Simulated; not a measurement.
Ligand exchange: C2H2F3I + HOI → C2H3F3O + I2

Species: C2H2F3I (1,1,1-trifluoro-2-iodoethane) `FC(F)(F)CI`, singlet; HOI (hypoiodous acid) `OI`, singlet; C2H3F3O (2,2,2-trifluoroethanol) `OCC(F)(F)F`, singlet; I2, singlet. The partners trade I for OH: C–I and I–OH bonds give way to C–OH and I–I.

Shapes, held fixed at every level: PBE0-D4/def2-TZVP. Flexible molecules stand in one conformer, not always the lowest. Programs: an electronic-structure code. The zero-point and thermal change to 298 K, harmonic and unscaled (PBE0-D4/def2-TZVP), is +7.2 kJ/mol.

Q: Estimate the reaction enthalpy at 298 K.

A: From tabulated heats of formation (Active Thermochemical Tables, CRC Handbook of Chemistry and Physics), ΔH(298 K) = -120.2 kJ/mol. Nearest: r2SCAN0-D4/def2-TZVPP (-3.7); farthest: HF/def2-SVP (-50.6). 4 of 8 levels lie within 10 kJ/mol. The heats of C2H2F3I, C2H3F3O come from older tables and can be uncertain by 10 kJ/mol or more. For atoms past krypton def2 sets carry core potentials with scalar relativity. Correlated rows may include outer-core shells of I, which these sets cover unevenly. Core time is wall time times threads, on shared x86 and Arm servers, and rough.

| level | kind | ΔH (kJ/mol) | computed − measured | core time (all species) |
| --- | --- | --- | --- | --- |
| HF/def2-SVP | Hartree–Fock | -170.7 | -50.6 | – |
| PBE-D4/def2-TZVPP | GGA | -106.9 | +13.3 | 16 s |
| r2SCAN-D4/def2-TZVPP | meta-GGA | -112.4 | +7.8 | 30 s |
| r2SCAN0-D4/def2-TZVPP | global hybrid | -123.9 | -3.7 | 30 s |
| wB97X-V/def2-TZVPP | range-separated hybrid | -112.9 | +7.3 | 46 s |
| B2PLYP/def2-TZVPP | double hybrid | -110.5 | +9.7 | 35 s |
| CCSD/def2-TZVPP | coupled cluster or CI | -109.1 | +11.1 | – |
| CCSD(T)/def2-TZVPP | coupled cluster or CI | -102.8 | +17.4 | 22 min |

Run times: 32 timed runs behind this (inputs of 2 to 9 atoms) needed 0.4 s to 4.8 min of wall time each (median 1.7 s), on 4 threads of various AMD EPYC and Arm Neoverse processors. Of these: PBE-D4/def2-TZVPP single point (4 runs), 0.5 to 2.2 s each; r2SCAN-D4/def2-TZVPP single point (4 runs), 1.1 to 4.2 s each; wB97X-V/def2-TZVPP single point (4 runs), 1.2 to 7 s each; CCSD(T)/def2-TZVPP single point (4 runs), 1.9 s to 4.8 min each. Each time covers all that its run computed. The hosts were shared, and the program was a development build.
